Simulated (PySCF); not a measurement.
# Successive ionisation energies of seaborgium

Calculated with PySCF 2.14, two-component X2C-1e (Gaussian nucleus, no Breit or QED terms), each ion in its own even-tempered basis; GMP2 freezes the deep shells of the larger ions and drops the highest virtual spinors; eV.

```tsv
ion	configuration	GHF (spin-free)	GHF (screened spin-orbit)	GMP2 (screened spin-orbit)	NIST	kind
Sg⁸⁴⁺	[Ar] 3d4	12116.7	12335.1	12336.0	12320 ± 200	theoretical
Sg⁸⁵⁺	[Ar] 3d3	12333.1	12549.5	12550.4	12540 ± 220	theoretical
Sg⁸⁶⁺	[Ar] 3d2	12551.3	12785.0	12785.0	12780 ± 240	theoretical
Sg⁸⁷⁺	[Ar] 3d1	12757.0	13002.5	13002.4	12990 ± 250	theoretical
Sg⁸⁸⁺	[Ar]	14149.2	13617.9	13619.3	13600 ± 300	theoretical
Sg⁸⁹⁺	[Ne] 3s2 3p5	14336.3	13805.3	13806.8	13800 ± 300	theoretical
Sg⁹⁰⁺	[Ne] 3s2 3p4	14524.5	14009.8	14010.7	14000 ± 300	theoretical
Sg⁹¹⁺	[Ne] 3s2 3p3	14775.3	14199.3	14200.3	14200 ± 300	theoretical
Sg⁹²⁺	[Ne] 3s2 3p2	14965.5	16613.3	16615.1	16600 ± 400	theoretical
Sg⁹³⁺	[Ne] 3s2 3p1	15157.2	16852.5	16852.1	16800 ± 400	theoretical
Sg⁹⁴⁺	[Ne] 3s2	17344.2	17336.9	17341.2	17300 ± 400	theoretical
Sg⁹⁵⁺	[Ne] 3s1	17566.8	17559.5	17560.5	17500 ± 400	theoretical
```
